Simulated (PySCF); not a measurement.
## Spinor energies of Np⁷⁸⁺ (neptunium, charge +78)

Start: [Ne] 3s2 3p3; 3p1/2 filled at m_j = -1/2, +1/2; 3p3/2 filled at m_j = +3/2. Calculated with PySCF 2.14 in an even-tempered Gaussian basis (17 s from 31 bohr⁻², ratio 2.4; 15 p from 41 bohr⁻², ratio 2.4; 4 d from 140 bohr⁻², ratio 2.6; 4 f from 210 bohr⁻², ratio 2.6): generalised Hartree-Fock with the X2C-1e Hamiltonian and a Gaussian nucleus; one run each with spin-orbit coupling (SO) switched off, then screened by Boettger's factors.

```json
{"spinor shell": "1s1/2", "electrons": "2", "ε, spin-free (eV)": "-126797.6", "ε, screened SO (eV)": "-126691.7", "weight of nominal j (screened SO)": "1.000", "rms radius, screened SO (bohr)": "0.0150"}
{"spinor shell": "2s1/2", "electrons": "2", "ε, spin-free (eV)": "-29648.3", "ε, screened SO (eV)": "-29608.2", "weight of nominal j (screened SO)": "1.000", "rms radius, screened SO (bohr)": "0.0602"}
{"spinor shell": "2p1/2", "electrons": "2", "ε, spin-free (eV)": "-25827.6", "ε, screened SO (eV)": "-28872.4", "weight of nominal j (screened SO)": "1.000", "rms radius, screened SO (bohr)": "0.0503"}
{"spinor shell": "3s1/2", "electrons": "2", "ε, spin-free (eV)": "-11857.6", "ε, screened SO (eV)": "-11843.3", "weight of nominal j (screened SO)": "1.000", "rms radius, screened SO (bohr)": "0.146"}
{"spinor shell": "3p1/2", "electrons": "2", "ε, spin-free (eV)": "-10796.2", "ε, screened SO (eV)": "-11579.6", "weight of nominal j (screened SO)": "1.000", "rms radius, screened SO (bohr)": "0.137"}
{"spinor shell": "3p3/2", "electrons": "1", "ε, spin-free (eV)": "-10796.2", "ε, screened SO (eV)": "-10473.7", "weight of nominal j (screened SO)": "1.000", "rms radius, screened SO (bohr)": "0.152"}
```

(1) Where does 2p3/2 lie, and what is the 2p spin-orbit splitting (screened SO)?

```
   quantity     spin-free   screened SO
E (hartree)  -20671.82830  -20790.18950
        M_J           3/2           3/2
       ⟨J²⟩         3.750         3.750
       ⟨L²⟩         0.000         2.703
       ⟨S²⟩         3.750         1.515
```

Each row is a mean over spinors that exchange with the open shell spreads.

Breit and QED terms are absent; they matter most for the inner s and p1/2 levels.

Densities and radii are taken from the X2C orbitals without a picture-change correction, which distorts them close to the nucleus.

Without spin-orbit coupling the j labels of p, d and f shells carry no meaning; the spin-free column gives the mean over the occupied spinors of each nl shell.

## Answers

(1) At -24731.1 eV, 4141.3 eV above 2p1/2.

Timing: of two timed runs behind this, the shorter took 4.7 s of wall time and the longer 10 s, on one thread of Arm Neoverse N1. The hosts were shared, so the times are rough. Work shared with other runs, such as the integrals, isn't counted.
